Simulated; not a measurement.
```yaml
crystal:
  periodic: [false, false, false]
  atoms:
    - {symbol: Cu, position_ang: [0.004222, 0.006466, -1.474524]}
    - {symbol: C, position_ang: [-0.004599, -0.005045, 0.412781]}
    - {symbol: N, position_ang: [0.392960, -0.996031, 1.266397]}
    - {symbol: C, position_ang: [0.245640, -0.651711, 2.600547]}
    - {symbol: C, position_ang: [-0.270347, 0.619360, 2.605185]}
    - {symbol: N, position_ang: [-0.408214, 0.977242, 1.273614]}
    - {symbol: H, position_ang: [0.756962, -1.887225, 0.928045]}
    - {symbol: H, position_ang: [0.511858, -1.318934, 3.425109]}
    - {symbol: H, position_ang: [-0.542421, 1.278119, 3.434627]}
    - {symbol: H, position_ang: [-0.769326, 1.872021, 0.941662]}
    - {symbol: C, position_ang: [0.017093, 0.022189, -3.429342]}
    - {symbol: F, position_ang: [-1.092942, -0.561725, -4.009513]}
    - {symbol: F, position_ang: [1.090298, -0.643230, -3.992324]}
    - {symbol: F, position_ang: [0.068815, 1.288535, -3.982275]}
basis:
  gaussian: {orbitals: def2-TZVPD}
total_charge: -1
magnetization: {spin_polarized: true, initial_magnetization: 1}
hamiltonian: {xc: pbe0, dispersion: d4}
scf: {omitted_lower_state_checks: [starts]}
output: {orbitals: {seedname: orbitals}}
```

```sh
$ dft run in.yaml --threads 4 --pin off --events-out ev --progress --plain --max-ram 4787MiB
```

Task: Does this run fit into the memory that it is given?

Result: No. It has 426 basis functions, and the program plans for 6 GiB where 5 GiB are given.

The PBE0-D4/def2-TZVPD single point behind this (14 atoms in its input) lasted 9 s of wall time on 4 threads of Arm Neoverse V1. The host was shared, and the program was a development build.
